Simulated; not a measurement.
Species: Cl II. Configuration: [Ne] 3s2 3p2 4s2 (not the ground configuration).

All-electron calculation, Dirac Kohn-Sham, PBEsol, spin-unpolarised, spherical densities, finite nucleus; open shells are shared between the two j in proportion to 2j + 1; Fermi nuclear charge, rms radius 3.3654 fm. Program: a radial shooting solver on a logarithmic mesh with Libxc functionals.

Energy parts (hartree):
| part | energy |
|---|---|
| total | -458.99220 |
| kinetic | 461.37147 |
| electron-nucleus | -1081.77972 |
| Hartree | 187.88048 |
| exchange-correlation | -26.46444 |

Orbitals (lengths in bohr, moments of r in powers of bohr):
| orbital | occ. | eigenvalue (hartree) | <r^4> |
|---|---|---|---|
| 1s1/2 | 2 | -102.0246 | 0.0003214 |
| 2s1/2 | 2 | -10.30857 | 0.09873 |
| 2p1/2 | 2 | -8.12269 | 0.08864 |
| 2p3/2 | 4 | -8.06014 | 0.09041 |
| 3s1/2 | 2 | -1.58578 | 8.340 |
| 3p1/2 | 0.666667 | -1.09297 | 13.33 |
| 3p3/2 | 1.33333 | -1.08646 | 13.53 |
| 4s1/2 | 2 | -0.34790 | 381.8 |

The highest occupied level is 4s1/2 at -9.467 eV. Summed over all electrons, <r^2> = 44.20 bohr^2, which gives a Langevin (diamagnetic) susceptibility term of -35 x 10^-6 cm^3/mol.

Timing: the calculation behind this needed 0.09 s of wall time on one thread (processor not recorded).
